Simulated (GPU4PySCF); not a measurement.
GPU4PySCF job for Al2(mu-Me)2(OMe)4 (C₆H₁₈Al₂O₄), SMILES C[O][Al]([CH3])[O]C.C[O][Al]([CH3])[O]C (of the two monomers; the molecule is their bridged dimer), neutral, multiplicity 1, PBE0/pcSseg-1. Geometry optimised at ωB97X-D3(BJ)/def2-TZVP. The isomer is the one that the SMILES or the coordinates give; other isomers of the formula were not compared. One conformer was computed; it need not be the lowest.

```python
import numpy as np
import cupy as cp
from pyscf import gto, lo
from gpu4pyscf import dft
from gpu4pyscf.properties import shielding

mol = gto.M(
    atom='''
    Al    1.00010702    0.07592606   -0.69087173
    Al   -1.15760895    0.16569670    0.61506136
    C    -0.12274649    1.78229721   -0.19854980
    H     0.88058603    2.22817373   -0.17437971
    H    -0.60360395    2.28077398    0.65509716
    H    -0.61810367    2.12104839   -1.10987348
    O     2.42077848   -0.03701973    0.23422621
    C     2.61240175   -0.25773022    1.60748739
    H     3.68417757   -0.31466772    1.82174580
    H     2.17921156    0.54775638    2.21250585
    H     2.15078603   -1.19947995    1.93579875
    O     1.11996700    0.13014007   -2.37989725
    C     2.20931607   -0.09243720   -3.24002215
    H     2.33612553    0.76298973   -3.91262255
    H     3.14721415   -0.23602879   -2.68989102
    H     2.03225916   -0.98258057   -3.85476452
    C    -0.27322484   -1.54235533   -0.24517156
    H    -0.80607927   -2.02606531    0.58532178
    H     0.68016330   -2.08773220   -0.24956550
    H    -0.80422832   -1.79627832   -1.16446842
    O    -0.80904761    0.21648209    2.27522862
    C    -1.00436594   -0.68645787    3.32801723
    H    -0.45686693   -0.34348814    4.21171992
    H    -2.06465222   -0.76948374    3.59499458
    H    -0.63595952   -1.69256884    3.08019249
    O    -2.74812108    0.20062767    0.02720956
    C    -3.22484799    0.12520886   -1.29110795
    H    -3.99624276    0.88532654   -1.45355297
    H    -2.43285609    0.28539547   -2.03692317
    H    -3.67221540   -0.85718050   -1.48385615
    ''',
    basis='pcSseg-1',
    charge=0,
    spin=0,
    max_memory=12000,
    verbose=3,
)
mf = dft.RKS(mol, xc='pbe0').density_fit(auxbasis='def2-universal-jkfit')
mf.grids.atom_grid = (99, 590)
mf.conv_tol = 1e-10
mf.max_cycle = 100
mf.kernel()
dia, para = shielding.eval_shielding(mf)
sigma = (dia + para).get()
print('atom   isotropic/ppm   span/ppm')
for i, s in enumerate(sigma):
    w = np.linalg.eigvalsh((s + s.T) / 2)
    print(f'{mol.atom_symbol(i):2s}{i + 1:3d} {w.mean():14.3f} {w[2] - w[0]:11.3f}')
```

Program output:

```
converged SCF energy = -1024.49925033904
atom   isotropic/ppm   span/ppm
Al  1        489.064     127.678
Al  2        489.778     132.480
C   3        192.948      15.389
H   4         31.000      11.043
H   5         30.935      10.935
H   6         31.559      11.962
O   7        315.984     136.505
C   8        132.131      74.353
H   9         27.827      11.767
H  10         27.861       9.717
H  11         28.106       9.668
O  12        329.918      85.313
C  13        131.836      82.869
H  14         27.768      12.203
H  15         27.631      12.128
H  16         27.791      12.140
C  17        194.139      16.809
H  18         30.950      10.421
H  19         31.020      10.812
H  20         31.450      11.854
O  21        315.053     105.414
C  22        132.641      78.903
H  23         27.888      11.380
H  24         27.696      12.157
H  25         28.001      11.175
O  26        331.546      77.334
C  27        133.098      78.833
H  28         27.780      11.872
H  29         27.971      10.897
H  30         27.845      11.191
```

Self-consistency was reached.
